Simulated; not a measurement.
A geometry optimisation of CH5AlBF with PBE0-D3(BJ)/pcseg-1

The starting geometry of this gas-phase singlet was optimised with GFN2-xTB.

```xyz
9

C    -0.9430   -0.1775   -1.0058
Al    1.0460   -0.6644   -0.3936
B    -1.1019   -0.2881    0.4654
F     0.1724    0.0270    1.1052
H    -1.7248   -0.4571   -1.7003
H    -0.4125    0.7141   -1.3766
H    -1.8839   -0.7633    1.1882
H     2.0895    0.4065   -0.7847
H     1.5085   -2.0862   -0.0246
```

Q: Where would you expect an optimisation with PBE0-D3(BJ)/pcseg-1 to take it?

A: A bond breaks, leaving `FB[CH2][AlH2]`. Contacts that open: Al2–F4 (1.87 → 3.65 Å).

The energy falls by 0.41 eV over 23 steps:

| step | E − E(last) (eV) |
| --- | --- |
| 1 | 0.410 |
| 3 | 0.195 |
| 6 | 0.121 |
| 8 | 0.109 |
| 11 | 0.079 |
| 13 | 0.043 |
| 16 | 0.006 |
| 18 | 0.000 |
| 21 | 0.000 |
| 23 | 0.000 |

Final geometry (Å):

```yaml
atoms:
  - { symbol: C, position_ang: [-0.6086, -0.0305, -0.7321] }
  - { symbol: Al, position_ang: [1.1977, -0.8214, -0.8226] }
  - { symbol: B, position_ang: [-1.1849, -0.1711, 0.6763] }
  - { symbol: F, position_ang: [-1.0120, 0.8123, 1.5723] }
  - { symbol: H, position_ang: [-1.1767, -0.6468, -1.4483] }
  - { symbol: H, position_ang: [-0.5285, 1.0058, -1.0870] }
  - { symbol: H, position_ang: [-1.7496, -1.1564, 1.0798] }
  - { symbol: H, position_ang: [2.4067, 0.0613, -1.3519] }
  - { symbol: H, position_ang: [1.4059, -2.3423, -0.4132] }
```

Frequencies at the end are all real (lowest 47 cm⁻¹). Run with an electronic-structure code, 38 s on 2 threads of Arm Neoverse V2, on a shared host.
